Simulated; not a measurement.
Ionisation ladder of thorium, from Th to Th7+. Each ion is in the ground configuration listed by NIST, and IE = E(next ion) - E(this ion). Calculated with a radial shooting solver on a logarithmic mesh with Libxc functionals: Dirac Kohn-Sham, PBE, spin-unpolarised, spherical densities, point nucleus; open shells are shared between the two j in proportion to 2j + 1.

species,configuration,E (hartree),"IE, Delta-SCF (eV)",-e(HOMO) (eV),HOMO,<r> HOMO (bohr),"IE, NIST (eV)",kind,error (eV)
Th,[Rn] 6d2 7s2,-26536.5225,6.188,2.878,6d5/2,3.23,6.307,exp.,-0.119
Th+,[Rn] 6d1 7s2,-26536.2951,12.185,9.244,6d5/2,2.91,12.1,exp.,+0.085
Th2+,[Rn] 5f1 6d1,-26535.8474,17.503,13.300,5f7/2,1.69,18.32,semi-emp.,-0.817
Th3+,[Rn] 5f1,-26535.2041,29.032,22.242,5f7/2,1.60,28.65,exp.,+0.384
Th4+,[Rn],-26534.1372,61.577,52.758,6p3/2,1.86,58,theory,+3.577
Th5+,[Hg] 6p5,-26531.8743,73.883,64.678,6p3/2,1.82,69,theory,+4.783
Th6+,[Hg] 6p4,-26529.1592,86.574,77.001,6p3/2,1.77,82,theory,+4.574
Th7+,[Hg] 6p3,-26525.9776,99.610,89.683,6p3/2,1.74,95,theory,+4.610

Reference values: NIST Atomic Spectra Database (exp. = measured, semi-emp. = semi-empirical, theory = theoretical value adopted there). Errors are taken from the NIST values before rounding. The ionisation energy per charge of the ion left behind rises most, in proportion, at Th4+ ([Rn]), from 7.258 to 12.315 eV. Against the entries that are not theoretical the mean signed error is -1.1 % and the largest -4.5 %. Spin polarisation and multiplet splitting are left out, so open shells lie too high by an amount that depends on their filling. Sharing an open shell by 2j + 1 raises it above the true ground level by a part of the spin-orbit splitting, which enters the differences from NIST.

Beside tabulated values, note that spin-unpolarised runs miss the spin-polarisation part of the exchange energy of open shells.

Run times: 9 timed runs behind this needed 0.19 to 3.6 s of wall time each (median 0.21 s), on one thread (processor not recorded).
